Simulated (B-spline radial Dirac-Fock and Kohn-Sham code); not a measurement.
# How the binding energies of Pu⁸⁷⁺ add up

System: plutonium as Pu⁸⁷⁺, 1s2 2s2 2p3; nuclear rms radius 5.8948 fm (A = 244).

The run's input, task.json:

```json
{"items": [{
  "Z": 94,
  "q": 87,
  "cfg": [[1, 0, 2], [2, 0, 2], [2, 1, 3]],
  "A": 244,
  "rrms": 5.8948,
  "do": ["binding"]
}]}
```

Run with: `python xray_run.py task.json out`

Level of theory: ΔSCF Dirac-Fock with Breit, self-energy and vacuum polarisation, finite nucleus, configuration average; a radial B-spline solver. Electron correlation is not included. Energies are counted from the vacuum level.

All terms are in eV, carry their sign (relaxation lowers the binding energy) and add up to the binding energy; ⟨r⟩ is the mean radius of the orbital in the initial state.

```tsv
subshell	−ε (Koopmans)	relaxation	Breit	QED	binding energy	⟨r⟩ (bohr)
K	133613.8	-18.10	-442.84	-279.71	132873.2	0.013
L1	32937.1	-1.86	-53.37	-49.98	32831.9	0.053
L2,3	29435.9	-2.09	-53.76	-7.24	29372.8	0.053
```

For the deepest level, K (1s), the Breit terms make up -0.333 % of the binding energy, QED -0.211 % and orbital relaxation -0.014 %.

Going to the tabulated ground configuration of the next ion removes an electron from L2,3 (2p), computed at 29372.8 eV. NIST lists 27840 ± 250 eV as the ionisation energy of this species (theoretical), -1532.83 eV from the computed value. Where a p, d or f shell is open in either ion the computed value averages over both j values and all terms, while the table refers to the lowest levels; that difference holds spin-orbit splitting (largest in heavy or highly charged ions), term energies where several electrons share open shells, and correlation, and it can reach 10 % or more.
